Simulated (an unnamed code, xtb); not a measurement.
One start, two levels: C5H11Si (intended: SMILES [CH]=C[Si](C)(C)C), every atom displaced at random, sigma 0.20 A.

```xyz
17

C     -2.4805    -0.1267    -0.7159
C     -1.5269     0.3451    -0.3223
Si     0.2024     0.2879     0.2956
C      0.6036     0.6888     1.4781
C      0.1002    -1.8300     0.4416
C      0.9148     0.8207    -1.9000
H     -2.7344    -1.2780    -0.9081
H     -1.5930     1.6734     0.0504
H      1.9545     1.1711     1.3540
H      0.3094     0.6797     2.4349
H      0.4062     1.9225     1.7394
H     -0.4174    -2.2154     1.3327
H     -0.1963    -2.1010    -0.2864
H      1.1772    -2.0890     0.0866
H      1.1170     1.9427    -1.4420
H      1.7916     0.2850    -1.2893
H      0.3713    -0.1768    -2.3495
```
Charge 0, spin multiplicity 2.

With GFN2-xTB (xtb) the first stationary point (minimum) lies 601.2 kcal/mol below the start; the intended bonds are there; point group Cs.

Problem. What does PBE0/def2-TZVP, unrestricted as run in the unnamed code give from the same start?

Solution. The same connectivity: the first stationary point (minimum) lies 441.9 kcal/mol below the start; the intended bonds are there; point group Cs.
Bonds (Å): C1–C2 1.303, C1–H7 1.083, C2–Si3 1.887, C2–H8 1.094, Si3–C4 1.875, Si3–C5 1.872, Si3–C6 1.875, C4–H9 1.094, C4–H10 1.093, C4–H11 1.093, C5–H12 1.093, C5–H13 1.093, C5–H14 1.094, C6–H15 1.093 (the first ones only); angles (°): C2–C1–H7 136.7, C1–C2–Si3 123.4, C1–C2–H8 119.2, Si3–C2–H8 117.4, C2–Si3–C4 108.4, C2–Si3–C5 109.6, C2–Si3–C6 108.4, C4–Si3–C5 110.4, C4–Si3–C6 109.7, C5–Si3–C6 110.4, Si3–C4–H9 110.9, Si3–C4–H10 111.1, Si3–C4–H11 111.2, H9–C4–H10 108.0 (the first ones only). GFN2-xTB: This xTB method has no spin polarisation; the multiplicity only sets the occupations.
PBE0: <S²> = 0.76. Bonds are judged by distance (1.2 times the sum of covalent radii, 1.32 for bridging hydrogen, 1.5 where pieces are held stiffly; atoms across a flat four-ring of two O, N, S or halogen bridges, and doubly bridged s-block atoms, are not joined).
